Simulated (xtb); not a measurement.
C6H13Te, charge +1, singlet, from a rough starting geometry (a state made from the parent by changing its charge); GFN2-xTB run with xtb 6.7.1.

Input for xtb:
```
$ xtb mol.xyz --gfn 2 --chrg 1 --opt vtight --json

# file mol.xyz
20

C      1.71577275     0.24944675    -1.44177858
C      2.08356997     0.71726872    -0.17237230
C      2.21399058    -0.20448124     0.98450612
Te     0.03742431     1.47055879    -0.71020260
C     -1.21026976    -0.15292489     0.04482038
C     -2.28691204    -0.46081888    -1.01506900
C     -1.83574450     0.25220944     1.34401125
H      2.19519725     0.57191695    -2.33292262
H      1.39639222    -0.83246298    -1.53319436
H      2.74518771     1.59640003    -0.15630186
H      1.51863239    -1.00544334     1.00553313
H      2.02551065     0.35156278     1.95948427
H      3.18847306    -0.60203783     1.00991643
H     -0.54554770    -1.00129387     0.08750948
H     -2.85945052    -1.25532402    -0.72910935
H     -1.83307655    -0.71558218    -2.04813863
H     -2.98866076     0.41108054    -1.16343775
H     -1.05923277     0.38236351     2.09360255
H     -2.41694892    -0.57479609     1.69959456
H     -2.48839666     1.06436617     1.23581856
```

What the program printed (banner, timings and long lists left out):

```
   ID    Z sym.   atoms
    1    6 C      1-3, 5-7
    2   52 Te     4
    3    1 H      8-20

           -------------------------------------------------
          |                Calculation Setup                |
           -------------------------------------------------

           -------------------------------------------------
          |                 G F N 2 - x T B                 |
           -------------------------------------------------

          ...................................................
          :                      SETUP                      :
          :.................................................:
          :  # basis functions                  47          :
          :  # atomic orbitals                  46          :
          :  # shells                           28          :
          :  # electrons                        42          :
          :  max. iterations                   250          :
          :  Hamiltonian                  GFN2-xTB          :
          :  restarted?                      false          :
          :  GBSA solvation                  false          :
          :  PC potential                    false          :
          :  electronic temp.          300.0000000     K    :
          :  accuracy                    1.0000000          :
          :  -> integral cutoff          0.2500000E+02      :
          :  -> integral neglect         0.1000000E-07      :
          :  -> SCF convergence          0.1000000E-05 Eh   :
          :  -> wf. convergence          0.1000000E-03 e    :
          :  Broyden damping             0.4000000          :
          :  net charge                          1          :
          :  unpaired electrons                  0          :
          ...................................................

 iter      E             dE          RMSdq      gap      omega  full diag
   1    -22.0081092 -0.220081E+02  0.431E+00    4.82       0.0  T
   2    -20.1486966  0.185941E+01  0.869E+00    4.48       1.0  T
   3    -22.4044831 -0.225579E+01  0.303E+00    4.19       1.0  T
   4    -22.3824449  0.220381E-01  0.291E+00    4.03       1.0  T
   5    -22.3999235 -0.174786E-01  0.883E-01    4.15       1.0  T
   6    -22.4089460 -0.902243E-02  0.571E-01    4.16       1.0  T
   7    -22.4090036 -0.576214E-04  0.506E-01    4.17       1.0  T
   8    -22.4092444 -0.240809E-03  0.116E-01    4.22       1.0  T
   9    -22.4092627 -0.183284E-04  0.558E-02    4.22       1.0  T
[...]
 * total energy  :   -22.1044462 Eh     change       -0.5139589E-05 Eh
 * total energy  :   -22.1044515 Eh     change       -0.5299875E-05 Eh
 * total energy  :   -22.1044558 Eh     change       -0.4353730E-05 Eh
 * total energy  :   -22.1044581 Eh     change       -0.2274363E-05 Eh
 * total energy  :   -22.1044592 Eh     change       -0.1118141E-05 Eh
 * total energy  :   -22.1044603 Eh     change       -0.1108943E-05 Eh
 * total energy  :   -22.1044618 Eh     change       -0.1466437E-05 Eh
 * total energy  :   -22.1044630 Eh     change       -0.1170343E-05 Eh
 * total energy  :   -22.1044638 Eh     change       -0.7900427E-06 Eh
 * total energy  :   -22.1044645 Eh     change       -0.7297718E-06 Eh
 * total energy  :   -22.1044654 Eh     change       -0.9183794E-06 Eh
 * total energy  :   -22.1044654 Eh     change       -0.7666067E-08 Eh
   *** GEOMETRY OPTIMIZATION CONVERGED AFTER 22 ITERATIONS ***
         :: total energy             -22.104465414878 Eh    ::
[...]
 ---------------------------------------------------------------------------
     1   6 C    3.947 --     2 C    1.119     8 H    0.952     9 H    0.950
                             4 Te   0.880
     2   6 C    3.934 --     1 C    1.119     3 C    1.053    10 H    0.948
                             4 Te   0.778
     3   6 C    3.979 --     2 C    1.053    11 H    0.969    12 H    0.965
                            13 H    0.934
     4  52 Te   2.960 --     5 C    0.955     1 C    0.880     2 C    0.778
     5   6 C    3.954 --     7 C    1.016     6 C    1.015     4 Te   0.955
                            14 H    0.929
     6   6 C    3.984 --     5 C    1.015    17 H    0.971    16 H    0.967
                            15 H    0.962
     7   6 C    3.984 --     5 C    1.016    20 H    0.971    18 H    0.968
                            19 H    0.963
     8   1 H    0.985 --     1 C    0.952
     9   1 H    0.986 --     1 C    0.950
    10   1 H    0.988 --     2 C    0.948
    11   1 H    0.993 --     3 C    0.969
    12   1 H    0.991 --     3 C    0.965
    13   1 H    0.987 --     3 C    0.934
    14   1 H    0.991 --     5 C    0.929
    15   1 H    0.988 --     6 C    0.962
    16   1 H    0.994 --     6 C    0.967
    17   1 H    0.994 --     6 C    0.971
    18   1 H    0.995 --     7 C    0.968
    19   1 H    0.991 --     7 C    0.963
    20   1 H    0.994 --     7 C    0.971
 ---------------------------------------------------------------------------

Topologies differ in total number of bonds
Writing topology from bond orders to xtbtopo.mol

molecular dipole:
                 x           y           z       tot (Debye)
 q only:        0.755       0.362      -0.416
   full:        0.818       0.759      -0.596       3.217
molecular quadrupole (traceless):
                xx          xy          yy          xz          yz          zz
 q only:        9.531       2.816      -6.986      -1.277      -1.029      -2.546
  q+dip:        7.558       3.769      -3.817      -1.857      -2.273      -3.741
   full:        8.845       2.441      -4.475      -1.845      -2.164      -4.370

optimized geometry written to: xtbopt.xyz

           -------------------------------------------------
          | TOTAL ENERGY              -22.104465414878 Eh   |
          | GRADIENT NORM               0.000070768768 Eh/α |
          | HOMO-LUMO GAP               4.134456613849 eV   |
           -------------------------------------------------
```
